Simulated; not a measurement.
Reaction (redistribution): `[NH2][Al]([F])[SiH3]` + `C[O][Mo](=[NH])(=[NH])[NH2]` → `C[O][Al]([NH2])[SiH3]` + `[NH]=[Mo](=[NH])([NH2])[F]`

Calculated with an electronic-structure code (gas phase, PBE0-D4/def2-TZVP geometries, no zero-point term in ΔE). CCSD(T)/CBS adds triple-zeta CCSD(T) − MP2 to the extrapolated MP2 energy (def2 sets, frozen cores). Functionals use def2-TZVPP. B3LYP here is the variant with VWN-RPA as its local correlation; programs differ in this. def2 core potentials past Kr. For Mo outer-core shells are correlated without core-valence functions, which leaves a few kJ/mol of doubt a bond. Each species was taken in one conformer, which may not be the lowest.

`[NH2][Al]([F])[SiH3]`:

Z-matrix (Å, degrees):
```
Si
Al 1 2.437
H 1 1.489 2 111.3
H 1 1.490 2 110.9 3 120.0
H 1 1.490 2 111.2 3 -120.0
F 2 1.654 1 119.8 3 58.6
N 2 1.759 1 123.1 3 -121.5
H 7 1.007 2 124.2 1 0.1
H 7 1.008 2 125.3 1 -179.9
```

`C[O][Mo](=[NH])(=[NH])[NH2]`:

Z-matrix (Å, degrees):
```
C
Mo 1 2.960
O 1 1.402 2 30.2
H 1 1.096 2 88.5 3 -140.6
H 1 1.096 2 102.2 3 110.8
H 1 1.094 2 137.2 3 -24.0
N 2 1.731 1 127.9 3 25.9
N 2 1.732 1 90.5 3 147.2
N 2 1.941 1 107.5 3 -105.1
H 7 1.010 2 154.9 1 113.0
H 8 1.011 2 154.7 1 -132.0
H 9 1.008 2 123.0 1 120.5
H 9 1.008 2 122.9 1 -79.6
```

`C[O][Al]([NH2])[SiH3]`:

Cartesian coordinates in Å:
```
C 2.316 0.366 0.221
O 1.143 0.966 -0.236
Al -0.481 0.503 -0.300
N -1.613 1.660 -0.996
Si -1.217 -1.674 0.535
H 2.147 -0.636 0.637
H 3.037 0.270 -0.598
H 2.776 0.979 1.003
H -1.368 2.569 -1.355
H -2.603 1.499 -1.087
H -2.688 -1.863 0.379
H -0.547 -2.795 -0.186
H -0.901 -1.843 1.983
```

`[NH]=[Mo](=[NH])([NH2])[F]`:

```xyz
9

N     0.608    0.238   -1.599
Mo    0.225   -0.464   -0.072
N     1.253    0.123    1.182
N    -1.565    0.107    0.368
F     0.375   -2.326   -0.184
H     1.137    0.823   -2.231
H     2.016    0.667    1.560
H    -1.837    0.382    1.299
H    -2.214    0.450   -0.324
```

```
             level  ΔE (kJ/mol)  difference from CCSD(T)/CBS
            PBE-D4         22.8                         -7.1
           PBE0-D4         22.5                         -7.4
          B3LYP-D4         24.1                         -5.8
           ωB97M-V         20.7                         -9.2
            B2PLYP         26.0                         -3.9
               PBE         20.9                         -9.0
            r2SCAN         21.2                         -8.7
              PBE0         20.8                         -9.1
             B3LYP         21.2                         -8.7
     HF/def2-TZVPP         18.5                        -11.4
    MP2/def2-TZVPP         34.5                          4.6
SCS-MP2/def2-TZVPP         29.9                          0.0
     HF/def2-QZVPP         19.4                        -10.5
    MP2/def2-QZVPP         35.0                          5.1
SCS-MP2/def2-QZVPP         30.4                          0.5
      HF/CBS(def2)         19.5                        -10.4
       CCSD(T)/CBS         29.9                            0
```

Largest T1 diagnostic among the species: 0.022, so the coupled-cluster value is less sure than usual.

In def2-TZVPP, CCSD(T) changes the Hartree–Fock value by +11.1 kJ/mol (the triples alone add +3.0 kJ/mol) and MP2 changes it by +16.0 kJ/mol.

CCSD(T)/CBS has its own doubt, a few kJ/mol and more with outer-core shells, so smaller differences from it don't rank the levels.

Wall times of runs on species here (9 to 13 atoms): PBE-D4/def2-TZVPP single point (4 runs), 2.1 to 3.3 s each on 2 to 4 threads, plus one NVIDIA H100 GPU for one of the runs; B3LYP-D4/def2-TZVPP single point (4 runs), 2.8 to 6.5 s each on 2 to 4 threads, plus one NVIDIA H100 GPU for one of the runs; B97M-V/def2-TZVPP single point (2 runs), 8 to 12 s each on 2 to 4 threads; MP2/def2-QZVPP single point (4 runs), 4.1 to 31 s each on 2 to 4 threads, plus one NVIDIA H100 GPU for one of the runs; PBE0-D4/def2-TZVP relaxation (4 runs), 19 s to 2.5 min each on 2 to 4 threads, plus one NVIDIA H100 GPU for one of the runs; CCSD(T)/def2-TZVPP single point (4 runs), 9 s to 4.2 min each on 2 to 4 threads, plus one NVIDIA H100 GPU for one of the runs. They ran on various AMD EPYC and Arm Neoverse processors. The hosts and some GPUs were shared, and the program was a development build.
